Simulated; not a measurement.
Consider the substitution at a C–Se bond: `FC[Se][SiH3]` + `OB(O)[SiH3]` → `OB([SiH3])OCF` + `[SiH3][SeH]`.

Computed with an electronic-structure code on PBE0-D4/def2-TZVP structures; ΔE is electronic, products minus reactants. CCSD(T)/CBS is the MP2 limit (def2-TZVPP, def2-QZVPP) plus CCSD(T) − MP2 in def2-TZVPP, frozen cores. DFT in def2-TZVPP. B3LYP here is the variant with VWN-RPA as its local correlation; programs differ in this. For Se outer-core shells are correlated without core-valence functions, which leaves a few kJ/mol of doubt a bond. Scalar relativity is left out up to krypton. One conformer a species, not always the lowest.

Q: Is it downhill or uphill in electronic energy at CCSD(T)/CBS, and by how much? (An estimate is asked.)

A: the program gave: Uphill: ΔE = +4.1 kJ/mol.

Q: What do these levels give: r2SCAN-D4, B3LYP-D4, ωB97X-V, B2PLYP, PBE, r2SCAN, PBE0, CCSD/def2-TZVPP, CCSD(T)/def2-TZVPP, MP2/def2-QZVPP, HF/CBS(def2), CCSD/CBS(def2)? (An estimate is asked.)

A: The calculation gave: r2SCAN-D4 1.3, B3LYP-D4 2.4, ωB97X-V -3.2, B2PLYP 1.9, PBE 7.9, r2SCAN 1.4, PBE0 2.9, CCSD/def2-TZVPP -1.7, CCSD(T)/def2-TZVPP 0.2, MP2/def2-QZVPP 9.6, HF/CBS(def2) -14.8, CCSD/CBS(def2) 2.2 kJ/mol.

Largest T1 diagnostic among the species: 0.014.

In def2-TZVPP, CCSD(T) changes the Hartree–Fock value by +15.3 kJ/mol (the triples alone add +1.9 kJ/mol) and MP2 changes it by +22.4 kJ/mol. From PBE to PBE0 (25 % exact exchange), in def2-TZVPP and without D4, ΔE moves by −5.0 kJ/mol.

Wall-clock times of runs on species here (6 to 12 atoms): PBE0-D4/def2-TZVPP single point (4 runs), 1.4 to 3.6 s each; r2SCAN-D4/def2-TZVPP single point (4 runs), 2 to 5.5 s each; PBE0-D4/def2-TZVP relaxation (4 runs), 6.5 s to 1.9 min each; CCSD(T)/def2-TZVPP single point (4 runs), 10 s to 3.5 min each. They ran on 2 to 4 threads of various AMD EPYC, Arm Neoverse and Intel Xeon processors (where recorded). Some hosts were shared, and the program was a development build.
